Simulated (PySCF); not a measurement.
Isomers of C6H6O3, mass 126.032 u with the commonest isotopes. Method used: PySCF 2.14.0, PBE0-D3(BJ)/def2-SVP geometry optimisation, gas phase. One conformer each, none proved a minimum here; rigid rotors.

Question: Order these by radius of gyration √(Σ m r²/M), largest first.
A. `[CH3:1][O:2][c:3]1[cH:4][cH:5][o:6][c:7](=[O:8])[cH:9]1` with C1–O2–C3–C4 180°
B. `[CH3:1][O:2][C:3](=[O:4])[c:5]1[cH:6][cH:7][o:8][cH:9]1` with C1–O2–C3–O4 0°, O2–C3–C5–C6 1°
C. `[CH3:1][O:2][C:3](=[O:4])[c:5]1[cH:6][cH:7][cH:8][o:9]1` with C1–O2–C3–O4 -1°, O2–C3–C5–C6 -179°

Answer: B (2.172 Å), C (2.127 Å), A (2.086 Å).

Question: Order these by rotational constant B, largest first.
A. `[CH3:1][O:2][c:3]1[cH:4][cH:5][o:6][c:7](=[O:8])[cH:9]1` with C1–O2–C3–C4 180°
B. `[CH3:1][O:2][C:3](=[O:4])[c:5]1[cH:6][cH:7][o:8][cH:9]1` with C1–O2–C3–O4 0°, O2–C3–C5–C6 1°
C. `[CH3:1][O:2][C:3](=[O:4])[c:5]1[cH:6][cH:7][cH:8][o:9]1` with C1–O2–C3–O4 -1°, O2–C3–C5–C6 -179°

Answer: A (1301 MHz), C (1095 MHz), B (1034 MHz).

Question: Order these by rotational constant C, smallest first.
A. `[CH3:1][O:2][C:3](=[O:4])[c:5]1[cH:6][cH:7][o:8][cH:9]1` with C1–O2–C3–O4 0°, O2–C3–C5–C6 1°
B. `[CH3:1][O:2][c:3]1[cH:4][cH:5][o:6][c:7](=[O:8])[cH:9]1` with C1–O2–C3–C4 180°
C. `[CH3:1][O:2][C:3](=[O:4])[c:5]1[cH:6][cH:7][cH:8][o:9]1` with C1–O2–C3–O4 -1°, O2–C3–C5–C6 -179°

Answer: A (852.2 MHz), C (889.0 MHz), B (924.0 MHz).

```csv
SMILES,point group,Ia (u·Å²),Ib (u·Å²),Ic (u·Å²),κ,μa (D),μb (D),μc (D)
COc1ccoc(=O)c1,Cs,161.71,388.52,546.98,-0.66,4.30,1.93,0.01
COC(=O)c1ccoc1,–,107.55,488.67,593.02,-0.91,0.14,1.96,0.00
COC(=O)c1ccco1,–,110.18,461.50,568.45,-0.89,1.06,1.37,0.04
CC(=O)Oc1ccco1,near Cs,101.00,481.05,578.89,-0.91,0.37,1.20,0.06
```

Time and hardware: 4 timed runs behind this (PBE0-D3(BJ)/def2-SVP geometry optimisation; inputs of 15 atoms) took 74 s to 4 min of wall time each, on one thread (processor not recorded).
